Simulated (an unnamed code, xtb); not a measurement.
## C3H6GaNS: which of two structures lies lower

Structure I: a singlet given by its coordinates. Structure II: `[CH3][Ga]([SH])[CH2]C#N`, a singlet. Both are isolated molecules in the gas phase, relaxed with B3LYP/def2-SVP; the shapes shown needn't be the lowest conformers.

I (Å):

```xyz
12

C    -0.3206   -2.3220   -1.0415
C    -1.1038   -1.1752   -0.6402
C     1.9611   -0.1345    0.4096
Ga    0.0013    0.0733    0.5204
N     0.3786   -3.2153   -1.2976
S     1.8569   -1.4846    1.7070
H    -2.0026   -1.4946   -0.0901
H    -1.4381   -0.6086   -1.5254
H    -0.7119    1.0429    1.5196
H     2.5719    0.6693    0.8402
H     2.4320   -0.5250   -0.5004
H     1.5864   -2.4979    0.8459
```

Close contacts (Å): C1–C2 1.45, C1–N5 1.16, C2–Ga4 2.03, C3–Ga4 1.97, C3–S6 1.88, Ga4–S6 2.70, C2–H7 1.10, C2–H8 1.10, C3–H10 1.10, C3–H11 1.10, Ga4–H9 1.56, S6–H12 1.36.

II (Å):

```
atom    x (Å)    y (Å)    z (Å)
   C   1.3884  -1.8777   1.2457
   C  -1.5620  -1.5855  -0.6027
   C  -2.2383  -0.6697  -1.4945
  Ga   0.2255  -0.8582   0.0206
   N  -2.7168   0.1176  -2.2023
   S   0.8061   1.1361  -0.7407
   H   2.3149  -1.3291   1.4678
   H   0.8592  -2.0769   2.1917
   H   1.6507  -2.8499   0.7979
   H  -0.3210   1.3034  -1.4780
   H  -2.1801  -1.7865   0.2882
   H  -1.3839  -2.5525  -1.1021
```

Question: Estimate E(II) − E(I) at the level CCSD(T)/def2-SVP + ΔMP2/def2-TZVPP.

Answer: Calculated at CCSD(T)/def2-SVP + ΔMP2/def2-TZVPP: E(II) − E(I) = −34.5 kcal/mol, so structure II lies lower.

How the difference moves with the method:

```json
{"level": "GFN2-xTB", "geometry": "GFN2-xTB", "E(II) − E(I) (kcal/mol)": "−33.6", "departure from the last row (kcal/mol)": "+0.9", "job, with rough time for the two": "optimisation"}
{"level": "HF/STO-3G", "geometry": "GFN2-xTB", "E(II) − E(I) (kcal/mol)": "−24.5", "departure from the last row (kcal/mol)": "+10.0", "job, with rough time for the two": "single point, 1.1 s"}
{"level": "r2SCAN-D4/def2-SVP", "geometry": "GFN2-xTB", "E(II) − E(I) (kcal/mol)": "−34.0", "departure from the last row (kcal/mol)": "+0.5", "job, with rough time for the two": "single point, 4.4 s"}
{"level": "B3LYP/def2-SVP", "geometry": "B3LYP/def2-SVP", "E(II) − E(I) (kcal/mol)": "−35.7", "departure from the last row (kcal/mol)": "−1.2", "job, with rough time for the two": "optimisation, 94 s"}
{"level": "HF/def2-SVP", "geometry": "B3LYP/def2-SVP", "E(II) − E(I) (kcal/mol)": "−39.5", "departure from the last row (kcal/mol)": "−5.0", "job, with rough time for the two": "part of the CCSD(T) run"}
{"level": "MP2/def2-SVP", "geometry": "B3LYP/def2-SVP", "E(II) − E(I) (kcal/mol)": "−36.6", "departure from the last row (kcal/mol)": "−2.1", "job, with rough time for the two": "part of the CCSD(T) run"}
{"level": "CCSD(T)/def2-SVP", "geometry": "B3LYP/def2-SVP", "E(II) − E(I) (kcal/mol)": "−35.6", "departure from the last row (kcal/mol)": "−1.1", "job, with rough time for the two": "single point"}
{"level": "CCSD(T)/def2-SVP + ΔMP2/def2-TZVPP", "geometry": "B3LYP/def2-SVP", "E(II) − E(I) (kcal/mol)": "−34.5", "departure from the last row (kcal/mol)": "", "job, with rough time for the two": "single point, 64 s"}
```

None of the levels shown reverses the order. The largest departure from CCSD(T)/def2-SVP + ΔMP2/def2-TZVPP is that of HF/STO-3G, 10.0 kcal/mol. The last row adds to CCSD(T) the change of the MP2 difference between the two basis sets, here +1.1 kcal/mol.

With thermal terms from frequencies at re-optimised GFN2-xTB minima (ideal gas, soft modes damped towards free rotors, one conformer each, 298.15 K, 1 atm): the zero-point term adds +1.6 kcal/mol; ΔH is −32.3 and ΔG −34.0 kcal/mol.

The correlated steps freeze 18 core orbitals; the filled d shell of Ga is correlated, in a basis made for valence electrons. Codes used: unnamed code, xtb 6.7.1; the last row on 2 threads of Intel(R) Xeon(R) Platinum 8375C CPU @ 2.90GHz (Ice Lake) on a shared host.
